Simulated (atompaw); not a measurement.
## Plane-wave convergence, PAW (atompaw) potential for gold

```json
{
  "Element": "Au (Z = 79)",
  "Generator": "atompaw 4.2.0.5",
  "Type": "PAW",
  "Functional": "LDA (PW92)",
  "Relativity": "scalar-relativistic",
  "Frozen core": "[Xe] 4f14",
  "Valence charge": "11",
  "Reference configuration": "5d10 6s0 6p0 (charge +1)",
  "Partial waves": "6s (bound, empty): rc 3.00 bohr; 6s channel at 0.1 Ry: rc 2.75 bohr; 6p (bound, empty): rc 3.00 bohr; 6p channel at 0.4 Ry: rc 3.00 bohr; 5d (bound): rc 1.65 bohr; 5d channel at -0.7 Ry: rc 1.65 bohr",
  "Local potential": "troulliermartins scheme with l = 3 at 0.5 Ry, radius 2.70 bohr",
  "Core correction": "smooth core density matched at 2.25 bohr",
  "Augmentation charge": "besselshape compensation charge, radius 2.80 bohr; PAW radius 3.00 bohr; waves and projectors: custom polynom gramschmidtortho"
}
```

The pseudo-atom Hamiltonian at the reference potential is diagonalised in spherical Bessel functions j_l(qr) that vanish at 20 bohr, with q² up to the cutoff. All-electron valence levels (Ry): 6s -0.9993, 6p -0.5059, 5d -1.1480.

Problem. How do the lowest levels (Ry) of each channel move with the cutoff, and are there ghosts?

Solution.

```
cutoff (Ry)     s #1     s #2     p #1     p #2     p #3     d #1     d #2     f #1    f #2  Σ f·Δε (mRy)
          8  -0.9992  -0.2309  -0.5058  -0.1414  -0.0234  -0.3493  -0.0970  -0.0473  0.0530        7987.6
         12  -0.9993  -0.2310  -0.5059  -0.1416  -0.0267  -0.4540  -0.1072  -0.0473  0.0528        6940.7
         21  -0.9993  -0.2310  -2.6977  -0.5059  -0.1414  -1.0720  -0.1400  -0.0473  0.0527         760.3
         30  -0.9993  -0.2310  -2.7447  -0.5059  -0.1414  -1.1434  -0.1422  -0.0473  0.0527          46.5
         40  -0.9993  -0.2310  -2.7536  -0.5059  -0.1414  -1.1467  -0.1423  -0.0473  0.0527          12.9
         50  -0.9993  -0.2310  -2.7547  -0.5059  -0.1414  -1.1475  -0.1423  -0.0473  0.0527           5.6
         70  -0.9993  -0.2310  -2.7548  -0.5059  -0.1414  -1.1480  -0.1423  -0.0473  0.0527           0.7
         90  -0.9993  -0.2310  -2.7548  -0.5059  -0.1414  -1.1480  -0.1423  -0.0473  0.0527           0.3
        400  -0.9993  -0.2310  -2.7549  -0.5059  -0.1414  -1.1480  -0.1423  -0.0473  0.0527           0.0
```

Result: ghost state, extra bound levels that the all-electron valence spectrum of the same l lacks: p at -37.5 eV (a true bound ghost makes a file unfit for plane-wave use); 10 mRy is reached at 50 Ry and 1 mRy at 70 Ry.

The atompaw run behind this needed 10 s of wall time on one thread (processor not recorded).
